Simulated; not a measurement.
Species: Bk93+. Configuration: [He] 2s1 3d1 (not the ground configuration). Method: scalar-relativistic Kohn-Sham, SCAN, spin-polarised, spherical densities, finite nucleus; open shells are filled with parallel spins first (spin-orbit coupling, left out, can overturn this in heavy ions); meta-GGA in the generalised Kohn-Sham scheme; Fermi nuclear charge, rms radius 5.82 fm (estimated from 0.836 A^(1/3) + 0.57 fm); computed with a radial shooting solver on a logarithmic mesh with Libxc functionals.

Unscreened Slater integrals over Kohn-Sham orbitals (hartree). They are taken over the spin-up orbitals.

| integral | value |
|---|---|
| F0(3d,3d) | 8.4218 |
| F2(3d,3d) | 4.4006 |
| F4(3d,3d) | 2.8589 |
| F0(3d,2s) | 10.458 |
| G2(3d,2s) | 2.8061 |
| F0(3d,1s) | 10.944 |
| G2(3d,1s) | 0.083737 |
| F0(2s,2s) | 17.783 |
| F0(2s,1s) | 25.540 |
| G0(2s,1s) | 2.8796 |
| F0(1s,1s) | 76.886 |

Derived for the open shells (J is the average intra-shell exchange parameter used in DFT+U). 3d: Racah B = F2/49 - 5 F4/441 = 0.05739 hartree, C = 35 F4/441 = 0.2269 hartree, C/B = 3.95, F4/F2 = 0.650, J = (F2 + F4)/14 = 0.5185 hartree.

Cost: the calculation behind this took 0.05 s of wall time on one thread (processor not recorded).
